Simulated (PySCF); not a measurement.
Compound: C7H13N.
Z-matrix (Å and degrees, GFN2-xTB geometry), rows numbered from 1:
```
C 
C   1  1.5234
N   2  1.4392  1  109.11
C   3  1.2559  2  121.56  1   177.73
C   4  1.5124  3  128.92  2    -1.02
C   5  1.5280  4  104.71  3   171.65
C   6  1.5298  5  103.87  4    29.01
C   4  1.5035  3  122.04  2   179.46
H   1  1.0863  2  109.85  3   -59.59
H   1  1.0863  2  109.85  3    59.45
H   1  1.0872  2  110.50  3   179.91
H   2  1.0990  1  109.77  3  -120.85
H   2  1.0992  1  109.99  3   121.52
H   5  1.0942  4  108.52  3   -69.43
H   5  1.0915  4  111.56  3    48.83
H   6  1.0896  5  112.68  4   151.09
H   6  1.0918  5  109.74  4   -88.17
H   7  1.0916  6  109.86  5    78.96
H   7  1.0891  6  112.45  5  -160.24
H   8  1.0926  4  108.52  3   -77.38
H   8  1.0883  4  111.60  3    41.13
```

Probes without a nucleus sit at each ring's centroid and 1 Å off its mean plane on both sides; NICS is minus the shielding there, NICSzz its component along the normal. Level: GIAO PBE0/pcSseg-1 (PySCF, non-relativistic, gas phase) on the GFN2-xTB geometry, one conformer.

Ring bond lengths (Å), with Mayer bond orders in brackets: C4–C5 1.512 (0.97), C5–C6 1.528 (1.02), C6–C7 1.530 (1.03), C7–C8 1.528 (1.02), C8–C4 1.503 (1.01).

Problem. What do the NICS probes read (ppm)?

Solution. 
```json
{"ring": "C4–C5–C6–C7–C8", "type": "5-membered carbocycle; formal bonds all single", "NICS(0)": "-1.4", "NICS(1), two faces": "-2.9 / -3.2", "NICS(1)zz, two faces": "-2.6 / -3.0", "rms pucker (Å)": "0.17", "centre to ring atoms, mean (Å)": "1.28"}
```

Problem. What can be read from them?

Solution. 
- C4–C5–C6–C7–C8: mean NICS(1)zz -2.8 ppm, near zero. C5, C6, C7, C8 have four or more neighbours, and the NICS criterion for π rings isn't applied.

Problem. Give the inner angles of the rings and the Hirshfeld charges of the ring atoms.

Solution. 
- C4–C5–C6–C7–C8: C4 109.0° (+0.091 e), C5 104.7° (-0.076 e), C6 103.9° (-0.068 e), C7 103.5° (-0.070 e), C8 104.4° (-0.077 e); sum 525.6° against 540° for a flat convex ring.

Run time: the PBE0/pcSseg-1 NMR shielding run behind this (21 atoms in its input) took 31 s on one thread (processor not recorded).
